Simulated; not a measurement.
`CS[Si](F)(Cl)Cl` + CH₃OH → `CO[Si](F)(Cl)Cl` + CH₃SH at 700 K and 1 bar (ligand exchange at the Si–S bond).

Gas-phase electronic energies from the program, PBE0-D4/def2-TZVP geometries. CCSD(T)/CBS adds triple-zeta CCSD(T) − MP2 to the extrapolated MP2 energy (def2 sets, frozen cores). This one scheme is used for every species. Each species was taken in one conformer, which may not be the lowest.

| species | CCSD(T)/CBS energy (Eh) | H − E (kJ/mol) | S (J/(mol·K)) |
| --- | --- | --- | --- |
| `CS[Si](F)(Cl)Cl` | -1746.26881 | 204.6 | 511.5 |
| CH₃OH | -115.61712 | 170.8 | 288.5 |
| `CO[Si](F)(Cl)Cl` | -1423.67729 | 209.0 | 494.2 |
| CH₃SH | -438.22835 | 160.2 | 309.0 |

H − E and S are ideal-gas, rigid-rotor, harmonic terms from PBE0-D4/def2-TZVP, for one conformer and one mirror image of each species. 1 Eh = 2625.50 kJ/mol, R = 8.31446 J/(mol·K).

Q: By hand: ΔE, ΔH, ΔS and ΔG.

A: ΔE = (-1423.67729) + (-438.22835) − (-1746.26881) − (-115.61712) = -0.01971 Eh = -51.7 kJ/mol. Δ(H − E) = 209.0 + 160.2 − 204.6 − 170.8 = -6.2, so ΔH = -57.9 kJ/mol. ΔS = 494.2 + 309.0 − 511.5 − 288.5 = 3.2 J/(mol·K). ΔG = -57.9 − 700 × (3.2)/1000 = -60.1 kJ/mol.

Q: By hand: the equilibrium constant, and the temperature at which ΔG would vanish if ΔH and ΔS stayed fixed.

A: log₁₀ K = −ΔG/(RT ln 10) = 4.5. ΔH and −TΔS have one sign here, so there is no such temperature. One of them is within its doubt of zero, so this could turn.

The number of gas molecules stays the same, so ΔS is small and ΔH decides. A doubt of 5 kJ/mol in ΔE shifts log₁₀ K by 0.4 here. Other conformers and mirror images would add mixing entropy, several J/(mol·K) or more a flexible species. Modes under 60 cm⁻¹, often nearly free rotors, make the harmonic entropy too high. These are equilibria of isolated gas molecules and say nothing of rates. Largest T1 diagnostic: 0.010 (customary marks: 0.02 for closed shells, 0.045 for open ones).

Wall times of runs on species here (6 to 9 atoms): PBE0-D4/def2-TZVP relaxation (4 runs), 2.7 to 43 s each; PBE0-D4/def2-TZVP vibrational analysis (4 runs), 7.5 s to 2.9 min each. They ran on 2 to 4 threads of Arm Neoverse V2 or Intel Xeon 6975P-C (where recorded). Some hosts were shared, and the program was a development build.
